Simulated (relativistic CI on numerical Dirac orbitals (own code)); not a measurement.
**Electric-dipole lines of Og LXXI**

Computed by Dirac-Coulomb-Breit CI, separate exchange-only KLI orbitals for each configuration, model QED, unscaled Slater integrals (own radial code, finite nucleus).

Configuration list (outside the closed core [Ar] 3d10): 4s2 4p6 4d10 4f2, 4s2 4p6 4d9 4f3, 4s2 4p6 4d10 4f 5s, 4s2 4p5 4d10 4f3, 4s2 4p6 4d10 5s2, 4s2 4p6 4d10 4f 5p, 4s2 4p6 4d9 4f2 5s, 4s 4p6 4d10 4f3, 4s2 4p6 4d10 5s 5p, 4s2 4p6 4d9 4f 5s2, 4s2 4p6 4d10 4f 5d, 4s2 4p6 4d9 4f2 5p, 4s2 4p6 4d10 5s 5d, 4s2 4p6 4d10 5p2, 4s2 4p6 4d10 4f 5f, 4s2 4p6 4d9 4f 5s 5p. Levels of other configurations are missing.

```tsv
λ vac (nm)	Lower	Upper	A (s⁻¹)	gf	Branching (%)
2.2709	4s2 4p6 4d10 4f2 3H_4 [1]	4s2 4p6 4d9 4f3 3G°_3 [107]	1.21e+12	6.55e-01	24.1
2.2914	4s2 4p6 4d10 4f2 3F_3 [6]	4s2 4p6 4d9 4f3 3F°_3 [199]	2.12e+12	1.17e+00	48.5
2.2935	4s2 4p6 4d10 4f2 3H_5 [4]	4s2 4p6 4d9 4f3 3I°_6 [197]	7.47e+11	7.65e-01	20.2
2.2974	4s2 4p6 4d10 4f2 3H_4 [1]	4s2 4p6 4d9 4f3 3I°_5 [99]	5.45e+12	4.74e+00	100.0
2.3025	4s2 4p6 4d10 4f2 3F_2 [2]	4s2 4p6 4d9 4f3 3G°_3 [107]	3.82e+12	2.13e+00	75.9
2.3043	4s2 4p6 4d10 4f2 3P_0 [3]	4s2 4p6 4d9 4f3 3D°_1 [144]	3.33e+12	7.95e-01	82.2
2.3119	4s2 4p6 4d10 4f2 3F_2 [2]	4s2 4p6 4d9 4f3 3F°_2 [105]	3.96e+12	1.59e+00	100.0
2.3120	4s2 4p6 4d10 4f2 3H_5 [4]	4s2 4p6 4d9 4f3 3H°_5 [192]	2.36e+12	2.08e+00	60.1
2.3130	4s2 4p6 4d10 4f2 1G_4 [5]	4s2 4p6 4d9 4f3 3G°_4 [194]	2.50e+12	1.80e+00	58.3
2.3162	4s2 4p6 4d10 4f2 3F_3 [6]	4s2 4p6 4d9 4f3 3G°_4 [194]	1.60e+12	1.15e+00	37.2
2.3216	4s2 4p6 4d10 4f2 3H_5 [4]	4s2 4p6 4d9 4f3 3G°_4 [188]	2.63e+12	1.91e+00	85.5
2.3273	4s2 4p6 4d10 4f2 1G_4 [5]	4s2 4p6 4d9 4f3 3H°_5 [192]	1.50e+12	1.34e+00	38.2
2.3303	4s2 4p6 4d10 4f2 3P_2 [8]	4s2 4p6 4d9 4f3 3F°_3 [199]	1.91e+12	1.09e+00	43.7
2.3331	4s2 4p6 4d10 4f2 1G_4 [5]	4s2 4p6 4d9 4f3 3D°_3 [189]	1.96e+12	1.12e+00	67.8
2.3439	4s2 4p6 4d10 4f2 3H_4 [1]	4s2 4p6 4d9 4f3 3G°_3 [95]	2.11e+12	1.22e+00	76.5
2.3466	4s2 4p6 4d10 4f2 3F_3 [6]	4s2 4p6 4d9 4f3 5F°_2 [185]	2.66e+12	1.10e+00	91.4
2.3487	4s2 4p6 4d10 4f2 3H_4 [1]	4s2 4p6 4d9 4f3 3H°_4 [94]	3.15e+12	2.34e+00	99.9
2.3493	4s2 4p6 4d10 4f2 1I_6 [7]	4s2 4p6 4d9 4f3 3I°_6 [197]	2.94e+12	3.16e+00	79.7
2.3648	4s2 4p6 4d10 4f2 3H_5 [4]	4s2 4p6 4d9 4f3 1I°_6 [178]	1.22e+12	1.33e+00	96.6
2.3694	4s2 4p6 4d10 4f2 1I_6 [7]	4s2 4p6 4d9 4f3 1K°_7 [191]	2.68e+12	3.38e+00	100.0
```

Terms are leading LS components. Brackets give the number of a level in order of energy, since labels repeat. The list gives strong lines, with weight on those to low levels, without lines whose two gauges differ by over a factor of 2.5, among the lowest 200 of 1885 levels, so that lines to higher ones, which can be the strongest, are missing. Levels whose partners in the same complex of configurations lie outside the list can be far off, and so can their lines. Rates are taken at the computed energies, electric ones in the length gauge.

At this charge energies of transitions that change n are usually good to better than 1 %, and those within a shell (Δn = 0) to a few per cent.

LS names give the leading component of a level, which can be under half, so a name can repeat, a term be missing and a line seem to break the LS rules.

The calculation behind this needed 1.7 s (wall time) on one thread (processor not recorded).
